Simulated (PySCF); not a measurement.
The vertical singlet excitations below were computed for one of the candidates. Method used: PySCF 2.14.0, density-fitted response routines, TDDFT PBE0/def2-SVPD, vertical, gas phase, core orbitals frozen in the response. Geometries: GFN2-xTB, one conformer each.

| state | λ (nm) | f |
| --- | --- | --- |
| S1 | 180.2 | 0.017 |
| S2 | 168.6 | 0.0007 |
| S3 | 165.6 | 0.018 |
| S4 | 163.5 | 0.024 |
| S5 | 160.5 | 0.0094 |
| S6 | 157.7 | 0.0049 |

Triplets computed (Tamm–Dancoff): 6.75, 7.16 eV.

Orbital energies (eV): HOMO-3 -8.73, HOMO-2 -8.12, HOMO-1 -8.03, HOMO -7.31, LUMO 0.66, LUMO+1 1.15, LUMO+2 1.25.

**Question.** Which candidate is it?
A. `O=CC(=O)[Si@@H](F)[SiH2]O`
B. `C(C(OC)OC)OC`
C. `C([Si@@H](O[SiH3])N)OC`

**Answer.** B. Its S1, at 6.88 eV, is the highest among the candidates; the nearest of the others has S1 at 6.61 eV. S1 is HOMO→LUMO (91%). Löwdin shares by element: HOMO oxygen 54% or more, carbon 17% or more (atoms not listed hold the other 29%); LUMO carbon 31% or more, hydrogen 8% or more (atoms not listed hold the other 62%). At the same level the other candidates give, for their lowest levels:
- `O=CC(=O)[Si@@H](F)[SiH2]O`: 516 nm (f 0.008); 317 nm (f 0.006); 291 nm (f 0.023); 260 nm (f 0.004); 245 nm (f 0.002); T1 1.75 eV; HOMO -7.43, LUMO -3.27 eV
- `COC[Si@H](N)O[SiH3]`: 188 nm (f 0.033); 183 nm (f 0.027); 174 nm (f 0.002); 171 nm (f 0.004); 168 nm (f 0.033); T1 6.32 eV; HOMO -7.52, LUMO 0.20 eV

Shape of the structure used: `[CH3:1][O:2][CH2:3][CH:4]([O:5][CH3:6])[O:7][CH3:8]`: C1–O2–C3–C4 66°, O2–C3–C4–O5 163°, C3–C4–O5–C6 169°, C3–C4–O7–C8 56°.

Without π bonds the low states may be Rydberg-like; a valence basis with one diffuse set may place them up to an eV too high.

Timing: 3 timed runs behind this (TDDFT PBE0/def2-SVPD; inputs of 13 to 20 atoms) took 41 to 75 s of wall time each, on one thread of various Arm Neoverse processors. The hosts were shared with other jobs.
